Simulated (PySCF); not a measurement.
# One molecule, many functionals

Compound: C4H5F3.
SMILES: `F/C=C/CC(F)F`

Linear-response calculations in the def2-SVPD basis (PySCF; singlets by full response, triplets Tamm–Dancoff, core orbitals frozen in the response; HF means time-dependent Hartree–Fock). 'Strongest' is the level of largest summed f among the singlets computed (10 roots, of which the last may lack a degenerate partner); it can jump between rows when another state enters that window. S1 is the lowest singlet of each run and needn't be the same state throughout; f(S1) is that of one state. Isolated species at its PBE0-D3(BJ)/def2-SVP geometry (one conformer only).

```json
{"functional": "LDA", "kind": "LDA", "S1 (eV)": "6.42", "f(S1)": "0.094", "strongest (eV)": "6.89", "T1 (eV)": "4.63", "HOMO (eV)": "-6.58", "gap (eV)": "5.32", "ionisation energy, ΔSCF (eV)": "9.92"}
{"functional": "PBE", "kind": "GGA", "S1 (eV)": "6.31", "f(S1)": "0.071", "strongest (eV)": "6.87", "T1 (eV)": "4.42", "HOMO (eV)": "-6.39", "gap (eV)": "5.37", "ionisation energy, ΔSCF (eV)": "9.68"}
{"functional": "B3LYP", "kind": "global hybrid, 20% exact exchange", "S1 (eV)": "6.81", "f(S1)": "0.095", "strongest (eV)": "7.21", "T1 (eV)": "4.39", "HOMO (eV)": "-7.42", "gap (eV)": "7.13", "ionisation energy, ΔSCF (eV)": "9.95"}
{"functional": "PBE0", "kind": "global hybrid, 25% exact exchange", "S1 (eV)": "7.07", "f(S1)": "0.144", "strongest (eV)": "7.40", "T1 (eV)": "4.32", "HOMO (eV)": "-7.63", "gap (eV)": "7.61", "ionisation energy, ΔSCF (eV)": "9.91"}
{"functional": "BHandHLYP", "kind": "global hybrid, 50% exact exchange", "S1 (eV)": "7.40", "f(S1)": "0.255", "strongest (eV)": "7.40", "T1 (eV)": "4.25", "HOMO (eV)": "-8.75", "gap (eV)": "9.61", "ionisation energy, ΔSCF (eV)": "9.90"}
{"functional": "CAM-B3LYP", "kind": "range-separated hybrid", "S1 (eV)": "7.27", "f(S1)": "0.220", "strongest (eV)": "7.27", "T1 (eV)": "4.33", "HOMO (eV)": "-9.01", "gap (eV)": "9.98", "ionisation energy, ΔSCF (eV)": "10.04"}
{"functional": "wB97X-D", "kind": "range-separated hybrid", "S1 (eV)": "7.40", "f(S1)": "0.369", "strongest (eV)": "7.40", "T1 (eV)": "4.48", "HOMO (eV)": "-9.50", "gap (eV)": "11.30", "ionisation energy, ΔSCF (eV)": "9.96"}
{"functional": "LC-wPBE", "kind": "range-separated hybrid", "S1 (eV)": "7.51", "f(S1)": "0.403", "strongest (eV)": "7.51", "T1 (eV)": "4.20", "HOMO (eV)": "-10.36", "gap (eV)": "12.49", "ionisation energy, ΔSCF (eV)": "10.05"}
{"functional": "HF", "kind": "Hartree–Fock", "S1 (eV)": "7.70", "f(S1)": "0.465", "strongest (eV)": "7.70", "T1 (eV)": "3.77", "HOMO (eV)": "-10.35", "gap (eV)": "12.85", "ionisation energy, ΔSCF (eV)": "not settled"}
```

S1 runs from 6.31 eV (PBE) to 7.70 eV (HF), a spread of 1.39 eV, while the orbital gap spreads over 7.5 eV. Along PBE (0%), B3LYP (20%), PBE0 (25%), BHandHLYP (50%), HF (100%) S1 rises with the share of exact exchange. −ε(HOMO) comes closest to its own ΔSCF ionisation energy with LC-wPBE (+0.30 eV) and misses most with LDA (-3.34 eV). 'Not settled' means that the ion's SCF failed to converge or may have ended in another state than the lowest.

Cost: 9 timed runs behind this (inputs of 12 atoms) needed 14 to 66 s of wall time each (median 52 s), on one thread of Arm Neoverse V1. Among them: TDDFT HF/def2-SVPD, 14 s; TDDFT PBE0/def2-SVPD, 46 s; TDDFT B3LYP/def2-SVPD, 47 s; TDDFT CAM-B3LYP/def2-SVPD, 54 s; TDDFT PBE/def2-SVPD, 56 s; TDDFT LC-wPBE/def2-SVPD, 66 s. The times give a sense of scale, and aren't a controlled comparison. The hosts were shared, so the times are rough.
